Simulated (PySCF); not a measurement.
## MP2, SCS-MP2 and SOS-MP2 from spin components

System: norbornene (C₇H₁₀), singlet, at a GFN2-xTB geometry. Level: MP2/6-31G run with PySCF. Sums are taken with unrounded values, so a last digit can differ.

PySCF was given this input:
```python
from pyscf import gto, scf, mp

mol = gto.M(
    atom='''
C     1.32272087    0.39661170   -0.60874745
C     0.65583113    1.35910106    0.01395122
C    -0.43951356    0.70426990    0.81546597
C    -1.46376090    0.19257323   -0.22539064
C    -0.68939898   -0.92502547   -0.94843992
C     0.68183838   -0.91412254   -0.23158024
C     0.24857962   -0.60772382    1.20556367
H     2.12640607    0.49233259   -1.31606908
H     0.78895133    2.42261564   -0.06724000
H    -0.87275457    1.30119303    1.61455339
H    -1.77485822    0.98803604   -0.90137047
H    -2.34972375   -0.19703434    0.27552267
H    -0.58178691   -0.73386547   -2.01538361
H    -1.17515213   -1.89223615   -0.82121665
H     1.28069447   -1.80677471   -0.39619861
H     1.09152160   -0.45950682    1.87923150
H    -0.43107726   -1.34886421    1.62323525
''',
    basis='6-31g',
    verbose=5,
)

mf = scf.RHF(mol)
mf.kernel()

pt = mp.MP2(mf, frozen=7)
pt.kernel()
print('E(MP2) = %.10f' % pt.e_tot)
mf.analyze()
```

It gave an SCF energy of -270.749725 Eh, a same-spin correlation energy of -0.145192 Eh and an opposite-spin one of -0.477313 Eh.

Task: Work out the MP2, SCS-MP2 (6/5 and 1/3) and SOS-MP2 (1.3 and 0) correlation and total energies.

Result: MP2: -0.477313 + (-0.145192) = -0.622506 Eh, total -271.372231 Eh, as the program printed. SCS-MP2: 1.2 × (-0.477313) + (-0.145192)/3 = -0.621173 Eh, total -271.370898 Eh. SOS-MP2: 1.3 × (-0.477313) = -0.620507 Eh, total -271.370232 Eh. Opposite spins carry 77 % of the MP2 correlation; same-spin pairs are already kept apart by exchange.
